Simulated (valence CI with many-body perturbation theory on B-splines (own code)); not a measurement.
## Lr38+: key properties

Computed by configuration interaction combined with many-body perturbation theory (CI+MBPT): five valence electrons over a frozen Dirac-Fock core [Kr] 4d10 4f14, radial functions for each j: 9 s, 9 p, 8 d, 6 f, 3 g, 1 h, with the one-electron correlation potential Σ1 (screened to all orders), the two-electron term Σ2, the three-electron term Σ3, Breit, model QED; selected single and double excitations, second order for the rest, scaled by the run's own slope (own B-spline code, finite nucleus).

The last digits are not significant, and no measured levels were compared; by estimate large intervals hold to a few tenths of a per cent, small ones and those within an open d or f shell to about a per cent. The list stops below the first excitations out of the core.

Levels are named by their leading jj configuration (3d3/2^4 stands for four electrons in 3d with j = 3/2), which in mixed levels can hold well under half, so a name can repeat and another be missing.

Rates and lifetimes use the calculated energies. Strong lines usually hold to 10 to 20 %, long lifetimes can be off by a factor of two.

(1) What is the ground level?

(2) How well does LS coupling describe the low levels?

(3) Among levels below 279.03 eV, which E1 lines absorb most strongly from the ground level?

(4) What is the ionisation energy?

(5) Name the longest-lived excited levels whose lifetime is computed, and their main decay.

Results:

(1) (5s^2 5p1/2^2 5p3/2) J=3/2, composition 48 % 5s²5p³ ²P° + 27 % 5s²5p³ ²D° + 24 % 5s²5p³ ⁴S°, g = 1.345.

(2) Among the lowest 9 levels the leading LS term, summed over configurations, holds 62 % on average. For single configurations the figures are 62 % in LS and 98 % in jj coupling. Terms mix most in the J = 5/2 level at 171.29 eV, where the leading one holds 34 %.

(3) to (5s 5p1/2^2 5p3/2^2) J=3/2 at 4.972 nm, f = 0.554; to (5s^2 5p1/2^2 5d5/2) J=5/2 at 7.238 nm, f = 0.549; to (5s 5p1/2^2 5p3/2^2) J=5/2 at 5.229 nm, f = 0.201.

(4) 1398 eV; NIST lists 1410 ± 70 eV (theoretical).

(5) (5s^2 5p1/2 5p3/2^2) J=5/2 at 149.47 eV lives 86.8 ns, mostly by E2 to (5s^2 5p1/2^2 5p3/2) J=3/2; (5s^2 5p1/2 5p3/2^2) J=1/2 at 154.72 eV lives 47.6 ns, mostly by M1 to (5s^2 5p1/2^2 5p3/2) J=3/2; (5s^2 5p1/2 5p3/2^2) J=3/2 at 145.52 eV lives 34.4 ns, mostly by M1 to (5s^2 5p1/2^2 5p3/2) J=3/2.

Time and hardware: the calculation behind this needed 1.9 min on one thread of Arm Neoverse V1. The host was shared with other jobs.
